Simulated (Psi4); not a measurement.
Method: Psi4 with SAPT0/jun-cc-pVDZ, frozen core.

Psi4 input:

```
molecule {
0 1
F 0.82046503 0.00000000 0.00000000
Cl -0.82046503 -0.00000000 -0.00000000
--
-1 1
Br -3.39053389 -0.00001245 0.00146490
units angstrom
symmetry c1
no_reorient
no_com
}
set basis jun-cc-pvdz
set scf_type df
set freeze_core true
energy('sapt0')
```

Part of the output:

```
    SAPT Results
  --------------------------------------------------------------------------------------------------------
    Electrostatics                -69.92927623 [mEh]     -43.88128333 [kcal/mol]    -183.59928945 [kJ/mol]
      Elst10,r                    -69.92927623 [mEh]     -43.88128333 [kcal/mol]    -183.59928945 [kJ/mol]

    Exchange                      104.06794966 [mEh]      65.30362433 [kcal/mol]     273.23036419 [kJ/mol]
      Exch10                      104.06794966 [mEh]      65.30362433 [kcal/mol]     273.23036419 [kJ/mol]
      Exch10(S^2)                  99.16920117 [mEh]      62.22961324 [kcal/mol]     260.36870180 [kJ/mol]

    Induction                     -49.12734205 [mEh]     -30.82787256 [kcal/mol]    -128.98381878 [kJ/mol]
      Ind20,r                    -186.97816525 [mEh]    -117.33057008 [kcal/mol]    -490.91110522 [kJ/mol]
      Exch-Ind20,r                160.12979387 [mEh]     100.48296269 [kcal/mol]     420.42071588 [kJ/mol]
      delta HF,r (2)              -22.27897067 [mEh]     -13.98026516 [kcal/mol]     -58.49342945 [kJ/mol]

    Dispersion                     -9.72380405 [mEh]      -6.10177916 [kcal/mol]     -25.52984401 [kJ/mol]
      Disp20                      -15.24184994 [mEh]      -9.56440524 [kcal/mol]     -40.01747151 [kJ/mol]
      Exch-Disp20                   5.51804589 [mEh]       3.46262608 [kcal/mol]      14.48762750 [kJ/mol]
      Disp20 (SS)                  -7.62092497 [mEh]      -4.78220262 [kcal/mol]     -20.00873576 [kJ/mol]
      Disp20 (OS)                  -7.62092497 [mEh]      -4.78220262 [kcal/mol]     -20.00873576 [kJ/mol]
      Exch-Disp20 (SS)              2.62316418 [mEh]       1.64606037 [kcal/mol]       6.88711660 [kJ/mol]
      Exch-Disp20 (OS)              2.89488172 [mEh]       1.81656570 [kcal/mol]       7.60051090 [kJ/mol]

  Total HF                        -14.98866862 [mEh]      -9.40553156 [kcal/mol]     -39.35274405 [kJ/mol]
  Total SAPT0                     -24.71247267 [mEh]     -15.50731072 [kcal/mol]     -64.88258806 [kJ/mol]
```
